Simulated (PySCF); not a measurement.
A PySCF script (with the pyscf-properties extension) for the NMR shieldings of SMILES CCN1BNB(C)[AsH]B1, C$_{3}$H$_{12}$AsB$_{3}$N$_{2}$, on a GFN2-xTB geometry:

```python
import basis_set_exchange as bse
import numpy as np
from pyscf import gto, dft
from pyscf.prop import nmr

atoms = """
C    -3.234488   -0.141332   -0.361159
C    -2.309774    0.416310    0.718424
N    -0.910392    0.296083    0.314236
B    -0.222417   -0.891140    0.717222
N     1.177478   -1.081113    0.545131
B     2.114699   -0.256154   -0.120864
C     3.662434   -0.540280    0.104672
As    1.370244    1.079825   -1.407287
B    -0.329965    1.355820   -0.418091
H    -4.274047   -0.035741   -0.060032
H    -3.020531   -1.194826   -0.528463
H    -3.080247    0.395226   -1.295368
H    -2.474120   -0.125055    1.654609
H    -2.543844    1.471652    0.885225
H    -0.821471   -1.720506    1.302731
H     1.549572   -1.875935    1.049035
H     4.008700   -0.012290    0.994946
H     3.881783   -1.596246    0.266549
H     4.280983   -0.193172   -0.722844
H     2.124340    2.314856   -0.967102
H    -0.957856    2.350962   -0.517338
"""
names = dict.fromkeys(["C", "N", "B", "As", "H"], "pcSseg-1")
basis = {el: gto.basis.parse(bse.get_basis(n, elements=[el], fmt="nwchem")) for el, n in names.items()}
mol = gto.M(atom=atoms, basis=basis, charge=0, verbose=0)
mf = dft.RKS(mol, xc="PBE0")
mf.grids.level = 2
mf.grids.alignment = dft.numint.BLKSIZE   # the property module wants whole blocks of grid points
mf.conv_tol = 1e-9
mf.kernel()

calc = nmr.RKS(mf)   # GIAO
C = mf.mo_coeff
Co = C[:, mf.mo_occ > 0]
resp = mf.gen_response(singlet=True, hermi=2)
def vind(x):   # induced exchange potential for any number of trial vectors
    d = np.einsum("pi,xij,qj->xpq", C, 2 * x.reshape(-1, C.shape[1], Co.shape[1]), Co, optimize=True)
    return np.einsum("xpq,pi,qj->xij", resp(d - d.transpose(0, 2, 1)), C, Co, optimize=True).ravel()
mo1, _ = nmr.rhf.solve_mo1(calc, with_cphf=vind)
sigma = calc.kernel(mo1)
for i, s in enumerate(sigma):   # ppm
    print("%2d %-2s %9.2f" % (i, mol.atom_pure_symbol(i), np.trace(s) / 3))
```

Q: What does it print?

A: 
```
 0 C     161.61
 1 C     128.13
 2 N      75.39
 3 B      69.01
 4 N      97.26
 5 B      36.15
 6 C     174.37
 7 As   1749.70
 8 B      37.93
 9 H      30.52
10 H      30.32
11 H      30.55
12 H      28.05
13 H      28.12
14 H      26.93
15 H      25.25
16 H      30.98
17 H      31.16
18 H      30.58
19 H      28.47
20 H      24.74
```

These numbers come from an equivalent density-fitted implementation of the same equations, which agrees with the script to about 0.01 ppm for H and up to a few tenths of a ppm for heavy atoms, so last digits may differ.

Relativistic effects, spin–orbit coupling among them, are left out; they matter for As and for the light atoms bonded to it.

Size and cost of the density-fitted run: 237 basis functions, 66 s wall time on 1 thread of an Arm Neoverse V1, shared host; peak memory 1.1 GiB.
